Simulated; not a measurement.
A series at Ge: from `[CH3][GeH]([CH3])[CH3]`, ligands are replaced one by one, each step taking up HCl and setting free CH₄; n counts the steps. PBE0-D4/def2-TZVP geometries.

```csv
n,molecule,"HOMO energy, ωB97M-V/def2-TZVPP (eV)"
0,`[CH3][GeH]([CH3])[CH3]`,-10.49
1,`[CH3][GeH]([CH3])[Cl]`,-10.50
2,`[CH3][GeH]([Cl])[Cl]`,-10.94
3,`[Cl][GeH]([Cl])[Cl]`,?
```

**Question.** By hand: fit a straight line y = ȳ + b (n − n̄) to the 3 given rows and predict n = 3.

**Answer.** n̄ = 1.000, ȳ = -10.643; Σ(n − n̄)(y − ȳ) = -0.450, Σ(n − n̄)² = 2.000, so b = -0.225 eV a step. Prediction: -10.643 + (-0.225) × (2.000) = -11.09 eV.

**Question.** By hand: compare with the computed value, -11.64 eV, and give the steps along the whole series.

**Answer.** The line misses by -0.55 eV (computed minus predicted). Steps: -0.01, -0.44, -0.70 eV.

One step carries most of the change, so a line is a poor guide. The highest orbital can change its character along such a series. The miss is 47.8 % of the series' range.

Wall times of runs on species here: PBE0-D4/def2-TZVP vibrational analysis (4 runs), 40 s to 2.7 min each. They ran on 2 to 4 threads of various AMD EPYC, Arm Neoverse and Intel Xeon processors (where recorded). Some shared hosts; development build.
